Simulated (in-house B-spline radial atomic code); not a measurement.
Whole-atom quantities along the 50-electron series, configuration 1s2 2s2 2p6 3s2 3p6 3d10 4s2 4p6 4d10 4f5/2(4). Breit and QED terms are first order and not part of the total energy; the density at the nucleus is averaged over the nuclear charge. Computed with an all-electron radial atomic-structure program (B-spline basis): Dirac-Hartree-Fock, jj configuration that fills j = l - 1/2 first, finite nuclei.

```
  ion    Z  E/Z² (Eh)  Σ<r²> (bohr²)  n(0)/Z³ (bohr⁻³)  Lamb diamagnetic shielding (ppm)  repulsion over attraction  Breit energy (eV)  self-energy (eV)  vacuum polarisation (eV)
Pu44+   94    -3.2209         2.8297             7.608                           13275.5                   0.090777            1061.31           1011.05                   -246.23
Am45+   95    -3.2371         2.7409            7.9967                           13515.5                   0.089599            1102.58           1059.51                   -262.25
Cm46+   96          ?              ?                 ?                                 ?                          ?                  ?                 ?                         ?
Bk47+   97    -3.2698         2.5749            8.9573                           14011.1                   0.087265            1189.16           1163.18                   -297.95
Cf48+   98    -3.2863         2.4972            9.4153                           14265.9                   0.086117            1234.44           1218.51                   -317.37
Es49+   99    -3.3029         2.4228            9.9261                           14526.3                   0.084976            1281.18           1276.33                    -338.2
Fm50+  100          ?              ?                 ?                                 ?                          ?                  ?                 ?                         ?
Md51+  101    -3.3367         2.2831            11.017                           15064.4                    0.08272             1379.1           1400.12                   -384.08
```

**Question.** Fill in the row of Cm46+.

**Answer.** E/Z² (Eh): -3.2534; Σ<r²> (bohr²): 2.656; n(0)/Z³ (bohr⁻³): 8.5002; Lamb diamagnetic shielding (ppm): 13761.3; repulsion over attraction: 0.088425; Breit energy (eV): 1145.23; self-energy (eV): 1110.21; vacuum polarisation (eV): -279.65.

**Question.** Fill in the row of Fm50+.

**Answer.** E/Z² (Eh): -3.3197; Σ<r²> (bohr²): 2.3515; n(0)/Z³ (bohr⁻³): 10.437; Lamb diamagnetic shielding (ppm): 14792.2; repulsion over attraction: 0.083846; Breit energy (eV): 1329.36; self-energy (eV): 1336.81; vacuum polarisation (eV): -360.31.

**Question.** With what power of Z does the column «Σ<r²> (bohr²)» change over this range?

**Answer.** A fit of the logarithm of its size against log Z from Z = 94 to 101 has slope -2.99. Unscreened non-relativistic hydrogenic orbitals would give -2.

Cost: 8 timed runs behind this took 0.42 to 1.4 s of wall time each (median 0.48 s), on one thread (processor not recorded).
